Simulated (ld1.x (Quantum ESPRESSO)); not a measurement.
Pseudopotential generation for copper (Cu): TM, PBE, scalar-relativistic.

- Element: Cu (Z = 29)
- Generator: ld1.x (Quantum ESPRESSO) 7.5
- Type: norm-conserving Troullier–Martins (Kleinman–Bylander form)
- Functional: PBE
- Relativity: scalar-relativistic
- Frozen core: [Ne]
- Valence charge: 19
- Reference configuration: 3s2 3p6 3d10 4s1 4p0
- Partial waves: 3s (bound): rc 0.70 bohr; 3p (bound): rc 0.95 bohr; 3d (bound): rc 1.35 bohr
- Local potential: the d channel
- Core correction: a·sin(br)/r model core inside 0.55 bohr

Occupied shells without a wave of their own: 4s. They enter only through the test configuration that unscreens the potential, and ld1.x also counts them in the model core charge.

Calculated quality:

- Cutoffs needed: 260 Ry and over 300 Ry (the cutoffs (Ry, on a coarse ladder) from which the occupation-weighted sum of valence levels, in a spherical-Bessel basis at the reference potential, stays within 10 and 1 mRy of its value at 400 Ry)
- Ghost test: no extra level below or beside the all-electron valence levels (s, p, d, f tested) (spherical-Bessel basis up to 400 Ry, 20 bohr box)
- Largest excitation error: +326 meV (all-electron minus pseudo) for 3s2 3p6 3d9 4s0 4p0, out of 7 test configurations

The potential misses its own reference levels by up to 0.3 eV. ld1.x takes every shell without a wave as core, so the model core holds the 4s electrons as well and exchange and correlation see them twice. This cancels in the reference configuration, but the file is broken for other ones, and its errors say nothing about a proper core correction.

Generation and tests took about 4.8 s on one core of a shared server CPU.
